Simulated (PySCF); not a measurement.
Al2(mu-Cl)2(Cl)4 (Al2Cl6), SMILES [Cl][Al]([Cl])[Cl].[Cl][Al]([Cl])[Cl] (of the two monomers; the molecule is their bridged dimer), neutral, multiplicity 1.

Geometry optimised at B3LYP-D3(BJ)/def2-SVP. The isomer is the one that the SMILES or the coordinates give; other isomers of the formula were not compared.

Method: PySCF with C-PCM-B3LYP/def2-SVP.

The values are the electrostatic part of the solvation free energy, E(continuum) − E(gas) at the gas-phase geometry, in a cavity of scaled van der Waals radii (PySCF's table); cavitation and dispersion terms are not included. A continuum can't describe solvent molecules that bind to the metal. In vacuum the orbital gap is 7.92 eV. The dipole moment in vacuum is 0.00 D.

Computed values in water (ε = 78.36), N,N-dimethylformamide (ε = 37.22), methanol (ε = 32.61):
```tsv
solvent	ε	ΔG(elec) (kcal/mol)	dipole (D)	gap (eV)
water	78.36	-5.9	0.00	8.11
N,N-dimethylformamide	37.22	-5.8	0.00	8.11
methanol	32.61	-5.8	0.00	8.11
```
